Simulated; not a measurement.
Consider the ligand exchange at a Zn–O bond: `[OH][Zn][CH2]Cl` + H–F → `[F][Zn][CH2]Cl` + H₂O.

Program: an electronic-structure code. Geometries: PBE0-D4/def2-TZVP. ΔE: electronic, gas phase. CBS: MP2 limit from def2 TZ/QZ plus the TZ coupled-cluster correction, frozen cores. This one scheme is used for every species. DFT in def2-TZVPP. HSE06 is defined as in plane-wave codes. Scalar relativity is left out up to krypton. Each species was taken in one conformer, which may not be the lowest.

| level | ΔE (kJ/mol) | difference from CCSD(T)/CBS |
| --- | --- | --- |
| PBE-D4 | -36.0 | -0.8 |
| r2SCANh-D4 | -37.7 | -2.5 |
| HSE06-D4 | -36.2 | -1.0 |
| ωB97X-V | -39.2 | -4.0 |
| B2PLYP | -36.5 | -1.3 |
| PBE-QIDH | -34.2 | 1.0 |
| revPBE | -39.1 | -3.9 |
| PBE0 | -37.3 | -2.1 |
| r2SCANh | -38.0 | -2.8 |
| CAM-B3LYP | -40.2 | -5.0 |
| MP2/def2-SVP | -41.8 | -6.6 |
| CCSD/def2-SVP | -45.8 | -10.6 |
| HF/def2-TZVPP | -47.6 | -12.4 |
| HF/def2-QZVPP | -50.1 | -14.9 |
| HF/CBS(def2) | -50.4 | -15.2 |
| MP2/CBS(def2) | -31.2 | 4.0 |
| CCSD(T)/CBS | -35.2 | 0 |

Largest T1 diagnostic among the species: 0.015.

Leaving LDA and LC-ωPBE aside and taking each functional with its dispersion term where it has one, the values, not all of them listed here, spread over 7.7 kJ/mol, from B97M-V to PBE-QIDH. LDA lies +7.3 kJ/mol from PBE without D4. At CCSD(T), def2-SVP lies −9.2 kJ/mol from the extrapolated value and def2-TZVPP +3.0 kJ/mol. In def2-TZVPP, CCSD(T) changes the Hartree–Fock value by +15.4 kJ/mol (the triples alone add +2.3 kJ/mol) and MP2 by +19.4 kJ/mol.

Wall times of runs on species here (2 to 7 atoms): CCSD(T)/def2-SVP single point (2 runs), 0.15 s each on 2 threads; CCSD(T)/def2-QZVPP single point (2 runs), 0.75 to 1.4 s each on 2 threads; wB97X-V/def2-TZVPP single point (4 runs), 0.4 to 12 s each on 2 to 4 threads; PBE0-D4/def2-TZVP vibrational analysis (4 runs), 0.8 s to 2.5 min each on 2 to 4 threads. They ran on Arm Neoverse V1 or Arm Neoverse V2 (where recorded). Some hosts were shared with other jobs. The program was a development build.
